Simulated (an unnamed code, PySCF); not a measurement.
Species: GaH, charge 0, multiplicity 3 (an excited state; the ground state of GaH is a closed-shell singlet). SMILES: [GaH]
Geometry: optimised at B3LYP-D3(BJ)/def2-TZVP (unnamed code).

Quantity: vertical ionisation energy (to the doublet state of charge +1; each state is the SCF solution reached for its spin), in eV. Conventions: valence correlation only, UHF/UKS for unpaired electrons, spin-orbit terms neglected. The frozen core is the preceding noble-gas configuration, with the filled d and f shells of earlier blocks. No relativistic terms. CBS marks a two-point X^-3 extrapolation of the correlation energy; Hartree-Fock from the larger set. [CCSD(T)-MP2]/basis is that difference in the basis named.

```csv
level,program,vertical ionisation energy (eV)
HF/aug-cc-pVTZ,unnamed code,5.97
HF/def2-QZVPPD,unnamed code,5.98
PBE0/def2-TZVPD,unnamed code,?
M06-2X/def2-TZVPD,PySCF,6.24
MP2/def2-TZVPPD,unnamed code,?
MP2/aug-cc-pVQZ,unnamed code,6.27
"MP2/CBS(def2-TZVPPD,def2-QZVPPD)",unnamed code,6.28
RI-MP2/def2-QZVPPD,unnamed code,?
"RI-MP2/CBS(aug-cc-pVTZ,aug-cc-pVQZ)",unnamed code,6.28
SCS-MP2/def2-QZVPPD,unnamed code,?
CCSD/aug-cc-pVQZ,unnamed code,?
"RI-MP2/CBS(aug-cc-pVTZ,aug-cc-pVQZ)+[CCSD(T)-MP2]/aug-cc-pVDZ",unnamed code,6.33
"RI-MP2/CBS(aug-cc-pVTZ,aug-cc-pVQZ)+[CCSD(T)-MP2]/aug-cc-pVTZ",unnamed code,6.34
"RI-MP2/CBS(def2-TZVPPD,def2-QZVPPD)+[CCSD(T)-MP2]/def2-QZVPPD",unnamed code,6.33
"CCSD(T)/CBS(aug-cc-pVTZ,aug-cc-pVQZ)",unnamed code,6.33
```

Question: Complete the blanks.

Answer: 
- PBE0/def2-TZVPD, vertical ionisation energy (eV): 6.36
- MP2/def2-TZVPPD, vertical ionisation energy (eV): 6.23
- RI-MP2/def2-QZVPPD, vertical ionisation energy (eV): 6.26
- SCS-MP2/def2-QZVPPD, vertical ionisation energy (eV): 6.20
- CCSD/aug-cc-pVQZ, vertical ionisation energy (eV): 6.30
